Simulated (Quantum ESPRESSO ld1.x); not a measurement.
The run below uses ld1.x (Quantum ESPRESSO 7.5).

```
 &input
    atom='Pa',
    iswitch=1,
    rel=1,
    dft='BLYP',
    config='[Rn] 5f2',
    verbosity='high',
    prefix='ld1',
    max_out_wfc=37,
    file_charge='ld1.rho',
 /
```

Output (excerpt):

```
     Program LD1 v.7.5 starts

     --------------------------- All-electron run ----------------------------

     scalar relativistic calculation

     atomic number is 91.00
     dft =BLYP   lsd =0 sic =0 latt =0  beta=0.20 tr2=1.0E-14
     Exchange-correlation= BLYP
                           (   1   3   1   3   0   0   0)
     mesh =2141 r(mesh) = 100.39782 a.u. xmin = -8.00 dx = 0.00800
     1 Ry =  13.60569312 eV, c = 137.03599908

     n l     nl                  e(Ry)          e(Ha)          e(eV)
     1 0     1S 1( 2.00)   -8311.713529342   -4155.856764671-113086.6236065
     2 0     2S 1( 2.00)   -1548.892837860    -774.446418930 -21073.7606323
     2 1     2P 1( 6.00)   -1291.016917887    -645.508458944 -17565.1800014
     3 0     3S 1( 2.00)    -390.742848253    -195.371424126  -5316.3272833
     3 1     3P 1( 6.00)    -318.997565463    -159.498782732  -4340.1829827
     4 0     4S 1( 2.00)    -100.009499609     -50.004749804  -1360.6985611
     4 1     4P 1( 6.00)     -76.577317665     -38.288658832  -1041.8874843
     3 2     3D 1(10.00)    -255.911302622    -127.955651311  -3481.8506502
     5 0     5S 1( 2.00)     -23.281849935     -11.640924967   -316.7657055
     5 1     5P 1( 6.00)     -16.092484547      -8.046242274   -218.9494063
     4 2     4D 1(10.00)     -52.703442766     -26.351721383   -717.0668688
     6 0     6S 1( 2.00)      -4.976991301      -2.488495651    -67.7154163
     5 2     5D 1(10.00)      -8.462649278      -4.231324639   -115.1402091
     4 3     4F 1(14.00)     -27.264437862     -13.632218931   -370.9515747
     6 1     6P 1( 6.00)      -3.237609805      -1.618804902    -44.0499255
     5 3     5F 1( 2.00)      -1.769081129      -0.884540565    -24.0695750

     final scf error:  5.5E-15 reached in  34 iterations

     Etot =  -54411.666346 Ry,  -27205.833173 Ha, -740308.434616 eV

     Ekin =   63789.323997 Ry,   31894.661998 Ha,  867897.966821 eV
     Encl = -137419.201496 Ry,  -68709.600748 Ha,-1869683.484756 eV
     Eh   =   20144.818247 Ry,   10072.409124 Ha,  274084.215089 eV
     Exc  =    -926.607094 Ry,    -463.303547 Ha,  -12607.131771 eV
```

Run on one thread of a shared host, so times are rough (Intel(R) Xeon(R) Processor @ 2.60GHz): 0.81 s of CPU time, 0.85 s wall, 34 iterations on 2141 mesh points.
